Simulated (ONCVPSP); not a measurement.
LDA (Perdew-Zunger) ONCV dataset for Th, scalar-relativistic all-electron reference.

The input file (ONCVPSP 4.0.1):

```
# ATOM AND REFERENCE CONFIGURATION
# atsym  z   nc   nv     iexc    psfile
  Th 90.00   13    5        3      upf
#
#   n    l    f
    1    0    2.00
    2    0    2.00
    2    1    6.00
    3    0    2.00
    3    1    6.00
    3    2   10.00
    4    0    2.00
    4    1    6.00
    4    2   10.00
    4    3   14.00
    5    0    2.00
    5    1    6.00
    5    2   10.00
    6    0    2.00
    6    1    6.00
    6    2    2.00
    7    0    1.75
    7    1    0.25
#
# PSEUDOPOTENTIAL AND OPTIMIZATION
# lmax
    3
#
#   l,   rc,      ep,       ncon, nbas, qcut
    0    2.65    0.00    4    9    6.00
    1    3.50    0.00    4    7    4.30
    2    2.85    0.00    4    7    3.90
    3    3.50    0.41    3    7    3.30
#
# LOCAL POTENTIAL
# lloc, lpopt,  rc(5),   dvloc0
    4    5    2.05    0.00
#
# VANDERBILT-KLEINMAN-BYLANDER PROJECTORs
# l, nproj, debl
    0    2    1.70
    1    3    0.60
    2    3    2.20
    3    2    1.10
#
# MODEL CORE CHARGE
# icmod, fcfact, rcfact
    0    0.00    0.00
#
# LOG DERIVATIVE ANALYSIS
# epsh1, epsh2, depsh
   -3.00    5.00    0.02
#
# OUTPUT GRID
# rlmax, drl
    6.00    0.01
#
# TEST CONFIGURATIONS
# ncnf
    4
# nvcnf
#   n    l    f
    5
    6    0    2.00
    6    1    6.00
    6    2    2.00
    7    0    2.00
    7    1    0.00
#
    5
    6    0    2.00
    6    1    6.00
    6    2    2.00
    7    0    1.00
    7    1    0.00
#
    5
    6    0    2.00
    6    1    6.00
    6    2    2.00
    7    0    0.00
    7    1    0.00
#
    5
    6    0    2.00
    6    1    6.00
    6    2    2.00
    7    0    0.00
    7    1    1.00
#
```

Command:

```bash
oncvpsp.x < Th.dat > Th.out
```

Output (shortened: citation, most of the input echo, consistency checks and plot data are left out):

```
ONCVPSP  (Optimized Norm-Conservinng Vanderbilt PSeudopotential)
scalar-relativistic version 4.0.1

#   n    l    f        energy (Ha)
    1    0    2.00    -4.0417561E+03
    2    0    2.00    -7.4953319E+02
    2    1    6.00    -6.2718138E+02
    3    0    2.00    -1.8785456E+02
    3    1    6.00    -1.5371561E+02
    3    2   10.00    -1.2313185E+02
    4    0    2.00    -4.7209561E+01
    4    1    6.00    -3.6051209E+01
    4    2   10.00    -2.4502939E+01
    4    3   14.00    -1.2129921E+01
    5    0    2.00    -1.0425878E+01
    5    1    6.00    -7.0149806E+00
    5    2   10.00    -3.3555434E+00
    6    0    2.00    -1.7090049E+00
    6    1    6.00    -8.7502676E-01
    6    2    2.00    -1.2798056E-01
    7    0    1.75    -1.7607083E-01
    7    1    0.25    -5.5687566E-02

Reference configufation results
  iterations    24
  all-electron total energy (Ha)   -2.64342388D+04

Begin loop to  construct optimized pseudo wave functions
and semi-local pseudopoentials for all angular momenta

Calculating optimized projector #   1

 for l=   0

    Fraction of norm inside rc  0.976434
    Optimizing pswf for qcut=   6.00 a_B^-1,  ecut=  17.98 Ha
    Residual kinetic energy error=  5.67D-09 Ha

    Energy error per electron        Cutoff
         Ha          eV             Ha
         0.01000     0.27211        7.35
         0.00100     0.02721       10.00
         0.00010     0.00272       12.04
         0.00001     0.00027       13.66

Calculating optimized projector #   2

 for l=   0

    Fraction of norm inside rc  0.125348
    Optimizing pswf for qcut=   6.00 a_B^-1,  ecut=  17.98 Ha
    Residual kinetic energy error=  1.13D-08 Ha

    Energy error per electron        Cutoff
         Ha          eV             Ha
         0.01000     0.27211        6.32
         0.00100     0.02721        9.51
         0.00010     0.00272       11.95
         0.00001     0.00027       13.83

   Wellstate for l =  1  n =  8
     eigenvalue =   0.5443
     asymptotic potential =   1.0443
     half-point radius =  6.6202

Calculating optimized projector #   1

 for l=   1

    Fraction of norm inside rc  0.983821
    Optimizing pswf for qcut=   4.30 a_B^-1,  ecut=   9.25 Ha
    Residual kinetic energy error=  9.12D-09 Ha

    Energy error per electron        Cutoff
         Ha          eV             Ha
         0.01000     0.27211        3.57
         0.00100     0.02721        4.83
         0.00010     0.00272        5.96
         0.00001     0.00027        6.84

Calculating optimized projector #   2

 for l=   1

    Fraction of norm inside rc  0.100961
    Optimizing pswf for qcut=   4.30 a_B^-1,  ecut=   9.25 Ha
    Residual kinetic energy error=  5.59D-08 Ha

    Energy error per electron        Cutoff
         Ha          eV             Ha
         0.01000     0.27211        2.40
         0.00100     0.02721        3.64
         0.00010     0.00272        4.68
         0.00001     0.00027        5.43

Calculating optimized projector #   3

 for l=   1

    Fraction of norm inside rc  0.279757
    Optimizing pswf for qcut=   4.30 a_B^-1,  ecut=   9.25 Ha
    Residual kinetic energy error=  1.38D-06 Ha

    Energy error per electron        Cutoff
         Ha          eV             Ha
         0.01000     0.27211        3.29
         0.00100     0.02721        4.37
         0.00010     0.00272        5.54
         0.00001     0.00027        7.92

   Wellstate for l =  2  n =  8
     eigenvalue =   2.0720
     asymptotic potential =   2.5720
     half-point radius =  4.4257

   Wellstate for l =  2  n = 10
     eigenvalue =   4.2720
     asymptotic potential =   4.7720
     half-point radius =  5.0256

Calculating optimized projector #   1

 for l=   2

    Fraction of norm inside rc  0.485687
    Optimizing pswf for qcut=   3.91 a_B^-1,  ecut=   7.63 Ha
    Residual kinetic energy error=  8.33D-06 Ha

    Energy error per electron        Cutoff
         Ha          eV             Ha
         0.01000     0.27211        3.16
         0.00100     0.02721        4.32
         0.00010     0.00272        5.26
         0.00001     0.00027        7.01

Calculating optimized projector #   2

 for l=   2

    Fraction of norm inside rc  0.239610
    Optimizing pswf for qcut=   3.91 a_B^-1,  ecut=   7.63 Ha
    Residual kinetic energy error=  2.61D-04 Ha

    Energy error per electron        Cutoff
         Ha          eV             Ha
         0.01000     0.27211        4.96
         0.00100     0.02721        5.97
         0.00010     0.00272       16.02
         0.00001     0.00027       26.82

Calculating optimized projector #   3

 for l=   2

    Fraction of norm inside rc  0.139989
    Optimizing pswf for qcut=   3.91 a_B^-1,  ecut=   7.63 Ha
    Residual kinetic energy error=  7.55D-03 Ha

    Energy error per electron        Cutoff
         Ha          eV             Ha
         0.01000     0.27211        7.69
         0.00100     0.02721       10.07
         0.00010     0.00272       24.94
         0.00001     0.00027       31.37

WARNING wellstate: localized bound state found for n= 5 l= 3
WARNING this state with energy -0.15882719
WARNING will be used for the first projector

   Wellstate for l =  3  n =  7
     eigenvalue =   0.9412
     asymptotic potential =   1.4412
     half-point radius =  5.9814

Calculating optimized projector #   1

 for l=   3

    Fraction of norm inside rc  0.971467
    Optimizing pswf for qcut=   3.30 a_B^-1,  ecut=   5.45 Ha
    Residual kinetic energy error=  1.33D-02 Ha

    Energy error per electron        Cutoff
         Ha          eV             Ha
         0.01000     0.27211        5.97
         0.00100     0.02721       19.10
         0.00010     0.00272       39.08
         0.00001     0.00027       88.33

Calculating optimized projector #   2

 for l=   3

    Fraction of norm inside rc  0.385655
    Optimizing pswf for qcut=   3.30 a_B^-1,  ecut=   5.45 Ha
    Residual kinetic energy error=  1.59D-01 Ha

    Energy error per electron        Cutoff
         Ha          eV             Ha
         0.01000     0.27211       20.16
         0.00100     0.02721       30.40
         0.00010     0.00272       61.01

Construct Vanderbilt / Kleinmman-Bylander projectors

B matrix Hermiticity error, ll=   0
   1   2    1.4745E-04

  Orthonormal projector coefficients  5.5675E+00  6.7059E-01

B matrix Hermiticity error, ll=   1
   1   2    4.1764E-05
   1   3   -1.1805E-04
   2   3    1.7254E-05

  Orthonormal projector coefficients  3.5519E+00  8.1672E-01  8.9257E-02

B matrix Hermiticity error, ll=   2
   1   2   -1.4057E-04
   1   3   -1.5873E-04
   2   3   -1.8523E-04

  Orthonormal projector coefficients  3.9433E+00  1.1988E+00  1.9717E-01

B matrix Hermiticity error, ll=   3
   1   2   -1.1511E-04

  Orthonormal projector coefficients -3.1241E+00 -1.5254E+00

Pseudoatom total energy  -36.302690

Diagnostic tests using Vanderbilt-Kleinman-Bylander pseudopotentials
  1 or more projectors used as specified by nproj input data

   l    rcore       rmatch      e in        delta e   norm test  slope test

   0   2.6540760   2.7346595  -1.7090049   0.0000009   1.0001356   1.0001261
   0   2.6540760   2.7346595  -0.1760708   0.0000009   1.0000233   1.0000186

   1   3.5157537   3.6224996  -0.8750268   0.0000002   1.0000937   1.0000893
   1   3.5157537   3.6224996  -0.0556876   0.0000003   1.0000122   1.0000099
   1   3.5157537   3.6224996   0.5443124   0.0000022   1.0000928   1.0000928

   2   2.8516034   2.9381842  -0.1279806   0.0000002   1.0000320   1.0000361
   2   2.8516034   2.9381842   2.0720194   0.0000306   1.0001870   1.0001870
   2   2.8516034   2.9381842   4.2720194   0.0000047   1.0003278   1.0003278

   3   3.5157537   3.6224996  -0.1588272  -0.0001227   0.9982280   0.9979670
   3   3.5157537   3.6224996   0.9411728  -0.0006091   0.9997617   0.9997617

 Testing for bound ghosts
   n   l    E NL Schr. Eq   E Basis Diag.   E Cutoff

   1   0       -1.709004       -1.709004     49.95
   2   0       -0.176070       -0.169175     49.95

   2   1       -0.875027       -0.875026     24.75
   3   1       -0.055687       -0.048706     24.75

   3   2       -0.127980       -0.126573     42.29

       3                       -0.158409     24.09  WARNING - GHOST(-)

 Testing for highly-localized positive-energy ghosts
       l    <radius>/rc     E Basis Diag.   E Cutoff

       0        0.462636        3.141931     49.95  WARNING - GHOST(+)

Test configuration 0

   n   l     f        eae           eps        diff
   1   0  2.0000-4041.75607028
   2   0  2.0000 -749.53318669
   2   1  6.0000 -627.18138176
   3   0  2.0000 -187.85456432
   3   1  6.0000 -153.71560927
   3   2 10.0000 -123.13184605
   4   0  2.0000  -47.20956063
   4   1  6.0000  -36.05120933
   4   2 10.0000  -24.50293919
   4   3 14.0000  -12.12992097
   5   0  2.0000  -10.42587760
   5   1  6.0000   -7.01498059
   5   2 10.0000   -3.35554340
   6   0  2.0000   -1.70900485   -1.70900396    8.90D-07
   6   1  6.0000   -0.87502676   -0.87502657    1.89D-07
   6   2  2.0000   -0.12798056   -0.12798037    1.89D-07
   7   0  1.7500   -0.17607083   -0.17606996    8.70D-07
   7   1  0.2500   -0.05568757   -0.05568725    3.19D-07

    Total energies and differences
      AE_ref= -2.64342388D+04  AE_tst= -2.64342388D+04  dif=  0.00D+00
      PS_ref= -3.63026900D+01  PS_tst= -3.63026900D+01  dif= -7.25D-13
      PSP excitation error=  7.25D-13

Test configuration 1

   n   l     f        eae           eps        diff
   1   0  2.0000-4041.74326541
   2   0  2.0000 -749.52045909
   2   1  6.0000 -627.16866139
   3   0  2.0000 -187.84180133
   3   1  6.0000 -153.70284732
   3   2 10.0000 -123.11909122
   4   0  2.0000  -47.19678589
   4   1  6.0000  -36.03843624
   4   2 10.0000  -24.49016895
   4   3 14.0000  -12.11714959
   5   0  2.0000  -10.41314121
   5   1  6.0000   -7.00226181
   5   2 10.0000   -3.34286315
   6   0  2.0000   -1.69645960   -1.69644946    1.01D-05
   6   1  6.0000   -0.86272312   -0.86273078   -7.66D-06
   6   2  2.0000   -0.11801677   -0.11802411   -7.34D-06
   7   0  2.0000   -0.16806063   -0.16805697    3.66D-06

    Total energies and differences
      AE_ref= -2.64342388D+04  AE_tst= -2.64342687D+04  dif= -2.99D-02
      PS_ref= -3.63026900D+01  PS_tst= -3.63325902D+01  dif= -2.99D-02
      PSP excitation error=  3.90D-06

Test configuration 2

   n   l     f        eae           eps        diff
   1   0  2.0000-4041.96882956
   2   0  2.0000 -749.74523183
   2   1  6.0000 -627.39343526
   3   0  2.0000 -188.06665430
   3   1  6.0000 -153.92769957
   3   2 10.0000 -123.34388647
   4   0  2.0000  -47.42165256
   4   1  6.0000  -36.26329098
   4   2 10.0000  -24.71499954
   4   3 14.0000  -12.34198236
   5   0  2.0000  -10.63771004
   5   1  6.0000   -7.22672069
   5   2 10.0000   -3.56706163
   6   0  2.0000   -1.91963661   -1.92008513   -4.49D-04
   6   1  6.0000   -1.08479465   -1.08501833   -2.24D-04
   6   2  2.0000   -0.32466498   -0.32461277    5.22D-05
   7   0  1.0000   -0.35709395   -0.35712601   -3.21D-05

    Total energies and differences
      AE_ref= -2.64342388D+04  AE_tst= -2.64340079D+04  dif=  2.31D-01
      PS_ref= -3.63026900D+01  PS_tst= -3.60717813D+01  dif=  2.31D-01
      PSP excitation error= -8.94D-05

Test configuration 3

   n   l     f        eae           eps        diff
   1   0  2.0000-4042.22837874
   2   0  2.0000 -750.00374065
   2   1  6.0000 -627.65194088
   3   0  2.0000 -188.32518829
   3   1  6.0000 -154.18622889
   3   2 10.0000 -123.60235583
   4   0  2.0000  -47.68010040
   4   1  6.0000  -36.52170716
   4   2 10.0000  -24.97337468
   4   3 14.0000  -12.60035511
   5   0  2.0000  -10.89546724
   5   1  6.0000   -7.48423651
   5   2 10.0000   -3.82406166
   6   0  2.0000   -2.17420509   -2.17516452   -9.59D-04
   6   1  6.0000   -1.33657069   -1.33708958   -5.19D-04
   6   2  2.0000   -0.55523651   -0.55506483    1.72D-04

    Total energies and differences
      AE_ref= -2.64342388D+04  AE_tst= -2.64335493D+04  dif=  6.89D-01
      PS_ref= -3.63026900D+01  PS_tst= -3.56129457D+01  dif=  6.90D-01
      PSP excitation error= -2.76D-04

Test configuration 4

   n   l     f        eae           eps        diff
   1   0  2.0000-4042.01656726
   2   0  2.0000 -749.79274801
   2   1  6.0000 -627.44090204
   3   0  2.0000 -188.11434811
   3   1  6.0000 -153.97538584
   3   2 10.0000 -123.39155096
   4   0  2.0000  -47.46938713
   4   1  6.0000  -36.31101430
   4   2 10.0000  -24.76271007
   4   3 14.0000  -12.38969792
   5   0  2.0000  -10.68520998
   5   1  6.0000   -7.27411563
   5   2 10.0000   -3.61424352
   6   0  2.0000   -1.96590744   -1.96621589   -3.08D-04
   6   1  6.0000   -1.12947178   -1.12956711   -9.53D-05
   6   2  2.0000   -0.36012773   -0.36001455    1.13D-04
   7   1  1.0000   -0.23186827   -0.23189179   -2.35D-05

    Total energies and differences
      AE_ref= -2.64342388D+04  AE_tst= -2.64338569D+04  dif=  3.82D-01
      PS_ref= -3.63026900D+01  PS_tst= -3.59207803D+01  dif=  3.82D-01
      PSP excitation error= -9.67D-05
```

The run took about 6.9 s on one core of a shared server CPU.
